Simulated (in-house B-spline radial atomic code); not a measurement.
Whole-atom quantities along the 34-electron series, configuration [Ar] 3d10 4s2 4p4. Breit and QED terms are first order and not part of the total energy; the density at the nucleus is averaged over the nuclear charge. Computed with an all-electron radial atomic-structure program (B-spline basis): Dirac-Hartree-Fock, average of the configuration, finite nuclei.

```tsv
ion	Z	E/Z² (Eh)	Σ<r²> (bohr²)	n(0)/Z³ (bohr⁻³)	Lamb diamagnetic shielding (ppm)	repulsion over attraction	Breit energy (eV)	self-energy (eV)	vacuum polarisation (eV)	Dirac less non-relativistic energy (Eh)
Hg46+	80	-2.8411	1.5309	4.1177	9474.17	0.078376	583.57	517.74	-101.83	-1234.77
Tl47+	81	-2.8535	1.4789	4.2964	9647.93	0.077295	609.01	544.02	-108.59	-1307.06
Pb48+	82	-2.8659	1.4293	4.4803	9824.17	0.076233	635.28	571.46	-115.77	-1382.81
Bi49+	83	-2.8783	1.382	4.6763	10003	0.075189	662.39	600.11	-123.4	-1462.17
Po50+	84	-2.8907	1.3368	4.8745	10184.5	0.074162	690.37	630.01	-131.5	-1545.26
At51+	85	-2.9032	1.2936	5.1115	10369	0.073149	719.25	661.21	-140.15	-1632.41
Rn52+	86	-2.9157	1.2523	5.2828	10555.9	0.072156	749	693.76	-149.19	-1723.22
Fr53+	87	-2.9284	1.2128	5.5318	10746.3	0.071174	779.74	727.75	-158.93	-1818.62
Ra54+	88	-2.941	1.175	5.7844	10939.9	0.070208	811.43	763.25	-169.28	-1918.39
Ac55+	89	-2.9538	1.1387	6.0946	11137.2	0.069252	844.15	800.35	-180.38	-2023.03
Th56+	90	-2.9666	1.104	6.3271	11337.2	0.068315	877.83	839.07	-191.96	-2131.9
Pa57+	91	-2.9797	1.0706	6.6968	11542	0.067384	912.65	879.56	-204.61	-2246.52
U58+	92	-2.9926	1.0386	6.9283	11749.1	0.066474	948.45	921.86	-217.62	-2365.35
Np59+	93	?	?	?	?	?	?	?	?	?
Pu60+	94	-3.0191	0.97836	7.6275	12177.3	0.064677	1023.55	1012.48	-246.79	-2620.66
Am61+	95	?	?	?	?	?	?	?	?	?
Cm62+	96	-3.0462	0.92261	8.5217	12624.4	0.062916	1103.52	1111.65	-280.27	-2900.37
Bk63+	97	-3.06	0.8963	8.9798	12854.9	0.062052	1145.37	1164.62	-298.6	-3049.54
Cf64+	98	-3.0739	0.87096	9.4387	13090.2	0.061198	1188.51	1219.94	-318.07	-3205.23
Es65+	99	-3.088	0.84655	9.9506	13331.2	0.060351	1233.03	1277.75	-338.93	-3368.09
Fm66+	100	?	?	?	?	?	?	?	?	?
Md67+	101	-3.1168	0.80031	11.044	13830.1	0.058683	1326.32	1401.5	-384.89	-3715.84
```

**Question.** Fill in the row of Np59+.

**Answer.** E/Z² (Eh): -3.0059; Σ<r²> (bohr²): 1.0079; n(0)/Z³ (bohr⁻³): 7.3644; Lamb diamagnetic shielding (ppm): 11962.1; repulsion over attraction: 0.065564; Breit energy (eV): 985.5; self-energy (eV): 966.17; vacuum polarisation (eV): -232.04; Dirac less non-relativistic energy (Eh): -2490.83.

**Question.** Fill in the row of Am61+.

**Answer.** E/Z² (Eh): -3.0326; Σ<r²> (bohr²): 0.94995; n(0)/Z³ (bohr⁻³): 8.017; Lamb diamagnetic shielding (ppm): 12398; repulsion over attraction: 0.063794; Breit energy (eV): 1062.88; self-energy (eV): 1060.95; vacuum polarisation (eV): -262.84; Dirac less non-relativistic energy (Eh): -2757.11.

**Question.** Fill in the row of Fm66+.

**Answer.** E/Z² (Eh): -3.1023; Σ<r²> (bohr²): 0.82301; n(0)/Z³ (bohr⁻³): 10.463; Lamb diamagnetic shielding (ppm): 13577.5; repulsion over attraction: 0.059514; Breit energy (eV): 1278.93; self-energy (eV): 1338.21; vacuum polarisation (eV): -361.08; Dirac less non-relativistic energy (Eh): -3538.02.

**Question.** With what power of Z does the column «self-energy (eV)» change over this range?

**Answer.** A fit of the logarithm of its size against log Z from Z = 80 to 101 has slope 4.27. One-loop self-energy scales as Z⁴F(Zα), where F varies slowly.

Run times: 44 timed runs behind this took 0.04 to 1.1 s of wall time each (median 0.28 s), on one thread (processor not recorded).
